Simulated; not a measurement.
`[BH]1C=[CH][AlH]1`, relaxed with RKS PBE0-D4/def2-TZVP from a PBE-D4/def2-SVP geometry. The force threshold is 0.005 eV/Å; the program also tests the step.

The species carries charge 0 and has multiplicity 1.

Start:

```xyz
8

B    -0.525    0.676    0.970
C     0.648   -0.274    0.655
C     0.750   -0.261   -0.732
Al   -1.177    0.067   -0.910
H    -0.570    1.487    1.872
H     1.418   -0.700    1.333
H     1.707   -0.462   -1.252
H    -2.251   -0.532   -1.935
```

```tsv
step	energy (eV)	largest force (eV/Å)	largest move (Å)
1	-9404.4909	0.591	0.000
2	-9404.5231	0.178	0.057
3	-9404.5259	0.140	0.020
4	-9404.5274	0.032	0.016
5	-9404.5276	0.024	0.004
6	-9404.5278	0.018	0.012
7	-9404.5278	0.013	0.009
8	-9404.5279	0.006	0.002
9	-9404.5279	0.005	0.002
```

End:

```xyz
8

B    -0.534    0.670    0.973
C     0.661   -0.236    0.639
C     0.748   -0.289   -0.731
Al   -1.156    0.060   -0.905
H    -0.606    1.427    1.892
H     1.444   -0.611    1.304
H     1.680   -0.540   -1.236
H    -2.237   -0.481   -1.935
```

It took 16 s on 2 threads of an INTEL XEON PLATINUM 8581C on a shared host, with 0.32 GiB of host memory at the peak.

Hardware used for the timed runs behind this: 2 threads of Intel Xeon Platinum 8581C. The machines were shared with other jobs. The program was a development build.
